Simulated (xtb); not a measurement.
xtb input (GFN2-xTB):

```bash
xtb mol.xyz --gfn 2 --ohess tight --chrg 0 --uhf 0
```
mol.xyz:
```
3

In    -0.95984838    -0.93808440    -0.86687829
O      0.20622746     0.15746464     0.19054074
H      0.80289314     0.75228594     0.67980135
```

Output:

```
           -------------------------------------------------
          |                Calculation Setup                |
           -------------------------------------------------

           -------------------------------------------------
          |                 G F N 2 - x T B                 |
           -------------------------------------------------

        Reference                      10.1021/acs.jctc.8b01176
      * Hamiltonian:
        H0-scaling (s, p, d)           1.850000    2.230000    2.230000
        zeta-weighting                 0.500000
      * Dispersion:
        s8                             2.700000
        a1                             0.520000
        a2                             5.000000
        s9                             5.000000
      * Repulsion:
        kExp                           1.500000    1.000000
        rExp                           1.000000
      * Coulomb:
        alpha                          2.000000
        third order                    shell-resolved
        anisotropic                    true
        a3                             3.000000
        a5                             4.000000
        cn-shift                       1.200000
        cn-exp                         4.000000
        max-rad                        5.000000

          ...................................................
          :                      SETUP                      :
          :.................................................:
          :  # basis functions                  15          :
          :  # atomic orbitals                  14          :
          :  # shells                            6          :
          :  # electrons                        10          :
          :  max. iterations                   250          :
          :  Hamiltonian                  GFN2-xTB          :
          :  restarted?                      false          :
          :  GBSA solvation                  false          :
          :  PC potential                    false          :
          :  electronic temp.          300.0000000     K    :
          :  accuracy                    1.0000000          :
          :  -> integral cutoff          0.2500000E+02      :
          :  -> integral neglect         0.1000000E-07      :
          :  -> SCF convergence          0.1000000E-05 Eh   :
          :  -> wf. convergence          0.1000000E-03 e    :
          :  Broyden damping             0.4000000          :
          :  net charge                          0          :
          :  unpaired electrons                  0          :
          ...................................................

 iter      E             dE          RMSdq      gap      omega  full diag
   1     -5.8744407 -0.587444E+01  0.129E+01    6.81       0.0  T
   2     -5.8762135 -0.177276E-02  0.708E+00    6.74       1.0  T
   3     -5.8767979 -0.584376E-03  0.119E+00    6.40       1.0  T
   4     -5.8769089 -0.111032E-03  0.357E-01    6.51       1.0  T
   5     -5.8769211 -0.121751E-04  0.210E-01    6.61       1.0  T
   6     -5.8769302 -0.918558E-05  0.333E-02    6.57       1.7  T
[...]
 q only:       -0.541      -0.517      -0.477
   full:       -0.501      -0.479      -0.441       2.087
molecular quadrupole (traceless):
                xx          xy          yy          xz          yz          zz
 q only:        0.226       2.476       0.081       2.268       2.202      -0.306
  q+dip:        0.274       2.899       0.086       2.659       2.573      -0.360
   full:        0.167       1.899       0.068       1.737       1.693      -0.234

           -------------------------------------------------
          |                Geometry Summary                 |
           -------------------------------------------------

      molecular mass/u    :      131.8254323
   center of mass at/Å    :       -0.8032931      -0.7932144      -0.7215337
  moments of inertia/u·Å² :        0.2040059E-07   0.5900642E+02   0.5900642E+02
rotational constants/cm⁻¹ :        0.8263307E+09   0.2856915E+00   0.2856915E+00

 * 2 selected distances

     #   Z          #   Z                                           value/Å
     1  49 In       2   8 O                                       1.9248778 (max)
     2   8 O        3   1 H                                       0.9515045 (min)

 * 2 distinct bonds (by element types)

   Z      Z             #   av. dist./Å        max./Å        min./Å
   1 H    8 O           1     0.9515045     0.9515045     0.9515045
   8 O   49 In          1     1.9248778     1.9248778     1.9248778

           -------------------------------------------------
          |               Frequency Printout                |
           -------------------------------------------------
 vibrational frequencies (cm⁻¹)
eigval :        0.00     0.00     0.00     0.00     0.00   449.74
eigval :      449.77   460.92  3717.95
 reduced masses (amu)
   1:102.98   2:102.87   3:101.95   4: 25.77   5: 25.88   6:  3.08   7:  3.08   8: 27.98
   9:  1.89
 IR intensities (km·mol⁻¹)
   1:  0.00   2:  0.00   3:  0.00   4:  3.08   5:  3.08   6:144.06   7:144.07   8:101.51
   9:  2.88
 Raman intensities (Ä⁴*amu⁻¹)
   1:  0.00   2:  0.00   3:  0.00   4:  0.00   5:  0.00   6:  0.00   7:  0.00   8:  0.00
   9:  0.00
 output can be read by thermo (or use thermo option).
 writing <g98.out> molden fake output.
 recommended (thermochemical) frequency scaling factor: 1.0
           -------------------------------------------------
          |             Thermodynamic Functions             |
           -------------------------------------------------

cin symmetry found (for desy threshold:  0.10E+00) used in thermo

          ...................................................
          :                      SETUP                      :
          :.................................................:
          :  # frequencies                           4      :
          :  # imaginary freq.                       0      :
          :  linear?                              true      :
          :  only rotor calc.                    false      :
          :  symmetry                              cin      :
          :  rotational number                       1      :
          :  scaling factor                  1.0000000      :
          :  rotor cutoff                   50.0000000 cm⁻¹ :
          :  imag. cutoff                  -20.0000000 cm⁻¹ :
          :.................................................:

    mode    ω/cm⁻¹     T·S(HO)/kcal·mol⁻¹    T·S(FR)/kcal·mol⁻¹   T·S(vib)
   ------------------------------------------------------------------------
   ------------------------------------------------------------------------

   temp. (K)  partition function   enthalpy   heat capacity  entropy
                                   cal/mol     cal/K/mol   cal/K/mol   J/K/mol
 298.15  VIB   1.43                  491.170      4.060      2.357
         ROT   725.                  592.502      1.987     15.077
         INT  0.104E+04             1083.672      6.047     17.433
         TR   0.146E+28             1481.254      4.968     40.523
         TOT                        2564.9257    11.0150    57.9566   242.4905
Note: The following floating-point exceptions are signalling: IEEE_DENORMAL
normal termination of xtb

       T/K    H(0)-H(T)+PV         H(T)/Eh          T*S/Eh         G(T)/Eh
   ------------------------------------------------------------------------
    298.15    0.408747E-02    0.156569E-01    0.275371E-01   -0.118802E-01
   ------------------------------------------------------------------------

         :::::::::::::::::::::::::::::::::::::::::::::::::::::
         ::                  THERMODYNAMIC                  ::
         :::::::::::::::::::::::::::::::::::::::::::::::::::::
         :: total free energy          -5.871146046954 Eh   ::
         ::.................................................::
         :: total energy               -5.859265858675 Eh   ::
         :: zero point energy           0.011569407544 Eh   ::
         :: G(RRHO) w/o ZPVE           -0.023449595823 Eh   ::
         :: G(RRHO) contrib.           -0.011880188279 Eh   ::
         :::::::::::::::::::::::::::::::::::::::::::::::::::::

optimized geometry written to: xtbopt.xyz

           -------------------------------------------------
          | TOTAL ENERGY               -5.859265858675 Eh   |
          | TOTAL ENTHALPY             -5.843608981873 Eh   |
          | TOTAL FREE ENERGY          -5.871146046954 Eh   |
          | GRADIENT NORM               0.000238840130 Eh/α |
          | HOMO-LUMO GAP               6.550845483098 eV   |
           -------------------------------------------------

------------------------------------------------------------------------
------------------------------------------------------------------------
 total:
 SCF:
 ANC optimizer:
 analytical hessian:
```
